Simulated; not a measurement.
## Molecular dynamics of Si24H6NF3

The input (input.yaml):

```yaml
accuracy: low
crystal:
  lattice:
    - [11.518769, 0.0, 0.0]
    - [3.83959, 6.650365, 0.0]
    - [0.0, 0.0, 18.418765]
  atoms:
    - { symbol: H, position: [0.1111111, 0.1666667, 0.0542925] }
    - { symbol: H, position: [0.4444444, 0.1666667, 0.0542925] }
    - { symbol: H, position: [0.7777778, 0.1666667, 0.0542925] }
    - { symbol: H, position: [0.1111111, 0.6666667, 0.0542925] }
    - { symbol: H, position: [0.4444444, 0.6666667, 0.0542925] }
    - { symbol: H, position: [0.7777778, 0.6666667, 0.0542925] }
    - { symbol: Si, position: [0.1111111, 0.1666667, 0.1357311] }
    - { symbol: Si, position: [0.4444444, 0.1666667, 0.1357311] }
    - { symbol: Si, position: [0.7777778, 0.1666667, 0.1357311] }
    - { symbol: Si, position: [0.1111111, 0.6666667, 0.1357311] }
    - { symbol: Si, position: [0.4444444, 0.6666667, 0.1357311] }
    - { symbol: Si, position: [0.7777778, 0.6666667, 0.1357311] }
    - { symbol: Si, position: [-0.11482548, 0.33999043, 0.17786241] }
    - { symbol: Si, position: [0.22640815, 0.32418114, 0.18113299] }
    - { symbol: Si, position: [0.5593428, 0.32233784, 0.18028141] }
    - { symbol: Si, position: [-0.10662594, 0.82263438, 0.18083682] }
    - { symbol: Si, position: [0.21870342, 0.83869242, 0.17939704] }
    - { symbol: Si, position: [0.5545369, 0.83781436, 0.17542299] }
    - { symbol: Si, position: [-0.14720711, 0.43177728, 0.30142301] }
    - { symbol: Si, position: [0.18919562, 0.47544688, 0.31782252] }
    - { symbol: Si, position: [0.51181384, 0.48605065, 0.34301947] }
    - { symbol: Si, position: [-0.14871237, 0.98583386, 0.31773167] }
    - { symbol: Si, position: [0.18351639, 0.93078565, 0.30386633] }
    - { symbol: Si, position: [0.52607875, 0.93357238, 0.29749211] }
    - { symbol: Si, position: [-0.02691331, 0.12307975, 0.36627282] }
    - { symbol: Si, position: [0.28706744, 0.13318971, 0.30151759] }
    - { symbol: Si, position: [0.61560861, 0.15894695, 0.29873274] }
    - { symbol: Si, position: [-0.04764125, 0.64301028, 0.30055012] }
    - { symbol: Si, position: [0.28765724, 0.63833672, 0.37757302] }
    - { symbol: Si, position: [0.64357874, 0.62585401, 0.36467366] }
    - { symbol: "N", position: [0.34233038, 1.06300438, 0.52099167] }
    - { symbol: F, position: [0.37531405, 0.8867558, 0.55906528] }
    - { symbol: F, position: [0.44366391, 1.10117969, 0.54310408] }
    - { symbol: F, position: [0.23222552, 1.20722336, 0.56040097] }
basis:
  ecutwfc: 420.0
kpoints:
  mp_grid: { grid: [1, 2, 1] }
hamiltonian:
  xc: pbe
  pseudopotentials: { kind: paw, paw: { folder: soft_1 } }
scf:
  occupations: { method: fermi_dirac, width: 0.02 }
  lower_state_search: "off"
md:
  timestep: 0.5
  n_steps: 190
  ensemble: nvt_langevin
  temperature: 900.0
  initial_velocities: maxwell_boltzmann
  seed: 944570
  friction: 0.05
  constraints: [{ sites: [0, 1, 2, 3, 4, 5, 6, 7, 8, 9, 10, 11] }]
```

Run as:

```bash
$ dft run input.yaml --threads 2 --pin off --max-ram 5120MiB --backend cpu --events-out ev --progress --plain --runs-dir out
```

It starts from a relaxed structure.

Output, in part (step lines):

```
md step     0: t =     0.00 fs  T =   900.0 K  F+E_penalty+E_count = -18148.40686398 eV  E_kin = 2.559348 eV  (12 SCF iters)
md step     1: t =     0.50 fs  T =   979.6 K  F+E_penalty+E_count = -18148.40390114 eV  E_kin = 2.785850 eV  (8 SCF iters)
md step     2: t =     1.00 fs  T =   970.0 K  F+E_penalty+E_count = -18148.39537994 eV  E_kin = 2.758391 eV  (8 SCF iters)
md step     3: t =     1.50 fs  T =   993.2 K  F+E_penalty+E_count = -18148.38164032 eV  E_kin = 2.824317 eV  (8 SCF iters)
md step     4: t =     2.00 fs  T =   879.3 K  F+E_penalty+E_count = -18148.36331953 eV  E_kin = 2.500505 eV  (8 SCF iters)
md step     5: t =     2.50 fs  T =   804.4 K  F+E_penalty+E_count = -18148.34125393 eV  E_kin = 2.287542 eV  (5 SCF iters)
md step     6: t =     3.00 fs  T =   777.7 K  F+E_penalty+E_count = -18148.31593719 eV  E_kin = 2.211455 eV  (5 SCF iters)
md step     7: t =     3.50 fs  T =   761.5 K  F+E_penalty+E_count = -18148.28768006 eV  E_kin = 2.165437 eV  (5 SCF iters)
[... lines left out ...]
```

The steps, from the saved trajectory:

| time (fs) | T (K) | potential energy less start (eV) |
| --- | --- | --- |
| 0.0 | 900 | 0.000 |
| 3.0 | 778 | 0.091 |
| 6.0 | 710 | 0.280 |
| 9.0 | 854 | 0.529 |
| 12.0 | 663 | 0.868 |
| 15.0 | 710 | 1.195 |
| 18.0 | 611 | 1.496 |
| 21.0 | 549 | 1.718 |
| 24.0 | 709 | 1.860 |
| 27.0 | 712 | 1.924 |
| 30.0 | 604 | 1.929 |
| 33.0 | 756 | 1.915 |
| 36.0 | 817 | 1.982 |
| 39.0 | 876 | 1.990 |
| 42.0 | 953 | 1.882 |
| 45.0 | 813 | 1.786 |
| 48.0 | 734 | 1.752 |
| 51.0 | 693 | 1.754 |
| 54.0 | 771 | 1.744 |
| 57.0 | 1091 | 1.728 |
| 60.0 | 855 | 1.789 |
| 63.0 | 806 | 1.965 |
| 66.0 | 719 | 2.195 |
| 69.0 | 733 | 2.414 |
| 72.0 | 852 | 2.453 |
| 75.0 | 853 | 2.476 |
| 78.0 | 975 | 2.543 |
| 81.0 | 1025 | 2.682 |
| 84.0 | 869 | 2.812 |
| 87.0 | 969 | 2.714 |
| 90.0 | 968 | 2.622 |
| 93.0 | 871 | 2.488 |

The run went to its last step. A run of 0.095 ps of so small a system gives no equilibrium averages. Limits of this set-up: coarse k mesh, thin slab, slab without dipole correction, no dispersion correction for a molecule that may bind weakly, low accuracy level.

Mean squared displacements from the first frame to the last: H 0.00 Å², Si 0.07 Å², N 0.17 Å², F 0.21 Å².

Last frame:

```xyz
34
Lattice="11.5188 0.0000 0.0000 3.8396 6.6504 0.0000 0.0000 0.0000 18.4188" Properties=species:S:1:pos:R:3
H 1.920 1.108 1.000
H 5.759 1.108 1.000
H 9.599 1.108 1.000
H 3.840 4.434 1.000
H 7.679 4.434 1.000
H 11.519 4.434 1.000
Si 1.920 1.108 2.500
Si 5.759 1.108 2.500
Si 9.599 1.108 2.500
Si 3.840 4.434 2.500
Si 7.679 4.434 2.500
Si 11.519 4.434 2.500
Si -0.041 2.329 3.288
Si 3.823 2.204 3.287
Si 7.726 2.065 3.377
Si 2.002 5.320 3.423
Si 5.774 5.508 3.409
Si 9.651 5.601 3.453
Si 0.049 2.569 5.658
Si 4.342 3.008 5.532
Si 7.879 3.343 6.708
Si 2.088 6.314 5.800
Si 5.572 6.105 5.878
Si 9.637 6.353 5.854
Si 0.189 0.668 6.883
Si 3.664 0.855 5.600
Si 7.688 1.252 5.537
Si 2.189 3.990 5.810
Si 5.748 4.197 7.435
Si 10.002 4.283 6.892
N 8.123 7.333 9.900
F 7.891 6.174 10.596
F 9.514 7.461 10.139
F 7.595 8.294 10.787
```

Time of the run: 24 min on 2 threads of Arm Neoverse V1, with other jobs on the host, peak memory 1.9 GiB.
